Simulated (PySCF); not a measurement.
BaF, doublet, geometry from GFN2-xTB (such geometries of metal compounds can be far from the true shape) (the spin is typed, not shown lowest) (core potentials on Ba).

Here is a job for PySCF.
```python
from pyscf import gto, scf, dft

mol = gto.M(
    atom='''
Ba   -0.000000   -0.000000   -0.274013
F     0.000000    0.000000    1.704968
''',
    basis='def2-sv(p)',
    ecp={'Ba': 'def2-sv(p)'},
    charge=0,
    spin=1,
    verbose=4,
)

mf = dft.UKS(mol)
mf.xc = 'camb3lyp'
mf.kernel()
```

**Question.** Predict the number of basis functions from CAMB3LYP/def2-SV(P) run with PySCF.

**Answer.** 44

**Question.** Estimate the dipole moment that CAMB3LYP/def2-SV(P) returns for this input.

**Answer.** 1.79 D

**Question.** Predict the <S^2> from CAMB3LYP/def2-SV(P).

**Answer.** 0.750

These values belong to the state on which the SCF converged, which isn't shown to be the lowest.
